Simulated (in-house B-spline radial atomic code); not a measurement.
# RPA and G0W0 on HSE06: Cn VII (Cn6+)

Configuration [Rn] 5f14 6d5 7s1, highest spin, mean-field start HSE06. Computed with a B-spline radial code for spherical atoms: all electrons, scalar-relativistic (spin-free one-electron X2C), finite nucleus, each spin shell either full or empty, empty states to l = 9 with an (l + 1/2)⁻⁴ tail; G0W0 by contour deformation at full frequency.

The configuration is carried over from the isoelectronic series.

Without the two-electron picture change, the correlation of inner shells comes somewhat too large for so heavy an element.

Command:
```bash
python run_gw.py task.json out
```
Settings (radii: box in bohr, nucleus in fm):
```
Z                        112
electrons                106
configuration            [Rn] 5f14 6d5 7s1
hamiltonian              x2c
method                   hse06
lmax                     9
rms_radius               6.07159
spin_polarised           True
box_radius               9.29
intervals                65
ion_configuration        [Rn] 5f14 6d5
```

Time taken, with all properties: 50 s on 1 thread of Arm Neoverse N1 (shared host).

Energies (hartree):

| term | value |
| --- | --- |
| mean-field total | -47015.47530 |
| Hartree-Fock functional on these orbitals | -47001.31322 |
| direct second order | -11.606 |
| second-order exchange | 2.807 |
| SOSEX correction | 2.6789 |

(1) What is the RPA correlation energy, and what remains with SOSEX?

Quasi-particle levels (eV):

| level | occupied | mean field | Σx - vxc | Σc | QP weight | G0W0 |
| --- | --- | --- | --- | --- | --- | --- |
| 7s up | yes | -76.28 | -3.63 | ? | ? | ? |
| 6d up | yes | -85.37 | -5.99 | -0.55 | 0.966 | -91.90 |
| 6p down | yes | -142.38 | -7.34 | -0.43 | 0.954 | -150.15 |
| 6d down | no | -77.22 | 8.03 | -3.38 | 0.966 | -72.56 |

G0W0 = mean field + (Σx - vxc) + Σc, with Σc (partial-wave tail included) taken at the quasi-particle energy. Only the outer levels were computed. Levels of low weight are left out.

(2) Where does G0W0 put 7s up?

(3) What does it cost to remove one electron (to [Rn] 5f14 6d5) by differences of total energies, each species on its own start (correlation terms add to the Hartree-Fock functional)?

Results:

(1) RPA gives -10.355 hartree (-2.66 eV per electron); RPA + SOSEX gives -7.6761, and the second-order doubles -8.7986 hartree (no singles). RPA lacks exchange-type terms and so overcorrelates at short range.

(2) At -81.65 eV, with Σc = -1.74 eV and a quasi-particle weight of 0.975.

(3) HSE06 80.79 eV, Hartree-Fock functional 79.55 eV, + RPA 81.41 eV, + RPA + SOSEX 80.87 eV, + second order 81.95 eV.
